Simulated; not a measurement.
Reactions of FGeH5O2Si, SMILES `[OH][Ge]([OH])([F])[SiH3]`.

Calculated with an electronic-structure code (gas phase, PBE0-D4/def2-TZVP geometries, no zero-point term in ΔE). CCSD(T)/CBS adds triple-zeta CCSD(T) − MP2 to the extrapolated MP2 energy (def2 sets, frozen cores). This one scheme is used for every species. Double bonds are as drawn, so ΔE can hold a change between cis and trans. DFT in def2-TZVPP. For Ge outer-core shells are correlated without core-valence functions, which leaves a few kJ/mol of doubt a bond. Scalar relativity is left out up to krypton. One conformer a species, not always the lowest. Close contacts that the SMILES don't draw, and that count in the energies: O···B 1.68 Å in `BCO`.

| reaction | ωB97M-V (eV) | CCSD(T)/CBS(def2) (eV) |
| --- | --- | --- |
| `[OH][Ge]([OH])([F])[SiH3]` + `[SiH3]S[SiH2]Cl` → `[SiH3][SiH2]S[SiH3]` + `[OH][Ge]([OH])([F])[Cl]` | 0.52 | 0.51 |
| `[OH][Ge]([OH])([F])[SiH3]` + `CNCSC` → `CNCS[SiH3]` + `[CH3][Ge]([OH])([OH])[F]` | -0.99 | -1.02 |
| `[OH][Ge]([OH])([F])[SiH3]` + H₂ → `[OH][GeH]([F])[SiH3]` + H₂O | 0.37 | 0.35 |
| `[OH][Ge]([OH])([F])[SiH3]` + `BCO` → `BCO[SiH3]` + `[OH][GeH]([OH])[F]` | -0.68 | -0.69 |
| `[OH][Ge]([OH])([F])[SiH3]` + `F/C=C/F` → `[OH][Ge]([F])([F])[SiH3]` + `O/C=C\F` | -0.62 | -0.63 |
| `[OH][Ge]([OH])([F])[SiH3]` + `BC[SiH2]Cl` → `[OH][Ge]([OH])([F])[Cl]` + `BC[SiH2][SiH3]` | 0.52 | 0.51 |
| `[OH][Ge]([OH])([F])[SiH3]` → `[OH][GeH]([OH])[F]` + `[SiH2]` | 2.57 | 2.64 |
| `[OH][Ge]([OH])([F])[SiH3]` → `[OH][Ge][F]` + `O[SiH3]` | 0.00 | 0.12 |
| `[OH][Ge]([OH])([F])[SiH3]` + H–F → `[OH][Ge]([OH])([F])[F]` + SiH₄ | -0.51 | -0.42 |
| `[OH][Ge]([OH])([F])[SiH3]` + `CN([SiH2]O)[SiH2]O` → `[OH][Ge]([OH])([OH])[SiH3]` + `CN([SiH2]O)[SiH2]F` | -0.16 | -0.22 |

Largest T1 diagnostic: 0.015, for `[OH][Ge][F]`.

Wall times of runs on species here (2 to 15 atoms): PBE0-D4/def2-TZVPP single point (27 runs), 0.05 to 8 s each on 2 to 4 threads, plus one NVIDIA H100 GPU for 2 of the runs; PBE0-D4/def2-TZVP vibrational analysis (21 runs), 0.15 s to 3 min each on 2 to 4 threads, plus one NVIDIA H100 GPU for one of the runs. They ran on various AMD EPYC, Arm Neoverse and Intel Xeon processors (where recorded). Some hosts and some GPUs were shared, so the times are rough. The program was a development build.
